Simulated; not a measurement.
Values are calculated unless marked as measured or tabulated.
The lanthanum ion La4+, configuration [Kr] 4d10 5s2 5p4.5 6p0.5 (fractional occupations, a model configuration). Code: a radial shooting solver on a logarithmic mesh with Libxc functionals. Model: scalar-relativistic Kohn-Sham, AM05, spin-polarised, spherical densities, finite nucleus; open shells are filled with parallel spins first (spin-orbit coupling, left out, can overturn this in heavy ions); Fermi nuclear charge, rms radius 4.855 fm.

Local quantities along the radius. ELF = 1/(1 + alpha^2) is the electron localisation function; alpha = (tau - tau_W)/tau_unif compares the Pauli kinetic energy density with that of the uniform gas (summed over spins); 4 pi r^2 rho is in e/bohr; -r V(r) is the screened charge that the Kohn-Sham potential of spin up presents (atomic units). tau is taken from the large components.

r (bohr),ELF,alpha,4 pi r^2 rho,-r V(r)
0.002518,0.999,0.02758,11.64,56.24
0.002931,0.999,0.02929,14.64,56.11
0.003385,0.999,0.03141,18.06,55.97
0.003941,0.999,0.03432,22.35,55.80
0.004588,0.999,0.03814,27.37,55.60
0.005341,0.998,0.04322,33.11,55.37
0.006168,0.998,0.04964,39.15,55.12
0.007181,0.997,0.05885,46.01,54.82
0.00836,0.995,0.07175,53.07,54.48
0.009655,0.992,0.08908,59.60,54.10
0.01124,0.987,0.1158,65.80,53.65
0.01308,0.976,0.1562,70.74,53.14
0.01523,0.954,0.2191,73.86,52.56
0.01759,0.911,0.3123,74.81,51.94
0.02048,0.821,0.4665,73.70,51.20
0.02384,0.671,0.7008,70.96,50.38
0.02753,0.502,0.9964,67.90,49.50
0.03205,0.368,1.310,65.74,48.48
0.03732,0.322,1.451,66.35,47.36
0.04344,0.366,1.316,70.79,46.13
0.05017,0.479,1.042,78.31,44.85
0.05841,0.623,0.7786,87.81,43.37
0.06799,0.721,0.6223,95.52,41.77
0.07853,0.748,0.5803,97.99,40.14
0.09142,0.699,0.6569,93.89,38.30
0.1064,0.557,0.8911,84.66,36.34
0.1239,0.390,1.250,75.30,34.27
0.1431,0.330,1.423,71.42,32.25
0.1666,0.416,1.184,74.60,30.06
0.1939,0.596,0.8226,81.43,27.82
0.224,0.724,0.6175,84.03,25.70
0.2607,0.757,0.5660,76.62,23.50
0.3035,0.658,0.7206,59.72,21.36
0.3533,0.377,1.286,41.48,19.26
0.4081,0.201,1.997,31.16,17.33
0.4751,0.302,1.519,30.00,15.46
0.553,0.615,0.7908,33.48,13.64
0.6387,0.758,0.5651,34.21,12.03
0.7435,0.739,0.5942,29.28,10.50
0.8656,0.583,0.8457,21.01,9.165
1.008,0.358,1.339,13.77,8.039
1.164,0.281,1.599,9.742,7.201
1.355,0.423,1.167,7.720,6.544
1.577,0.670,0.7024,6.256,6.031
1.822,0.760,0.5622,4.563,5.628
2.121,0.639,0.7509,2.693,5.246
2.469,0.249,1.738,1.308,4.927
2.874,0.055,4.147,0.5955,4.710
3.319,0.049,4.396,0.3327,4.621
3.864,0.123,2.669,0.2130,4.589
4.498,0.171,2.203,0.1217,4.477
5.195,0.105,2.915,0.05444,4.377
6.048,0.030,5.641,0.01623,4.293
7.04,0.004,14.98,0.003174,4.223
8.196,0.000,55.06,0.0003858,4.165

On this mesh the ELF has minima near r = 0.037, 0.14, 0.41, 1.2, 3.3 bohr, which separate the shells, and maxima near 0.079 (0.75), 0.26 (0.76), 0.64 (0.76), 1.8 (0.76), 4.5 (0.17).

Self-consistent cycle (total energy in hartree, residual of the potential): 1: -8474.944223, 1e+01; 2: -8480.868024, 6e+00; 3: -8482.970099, 3e-01; 4: -8482.967566, 2e-01; 5: -8482.970349, 4e-02; 6: -8482.971371, 4e-03; 7: -8482.971398, 3e-04; 8: -8482.971399, 9e-05; 9: -8482.971398, 1e-05; 10: -8482.971398, 5e-06; 11: -8482.971398, 2e-06; 12: -8482.971398, 4e-08; 13: -8482.971398, 8e-09.

The run behind this needed 0.27 s of wall time on one thread (processor not recorded).
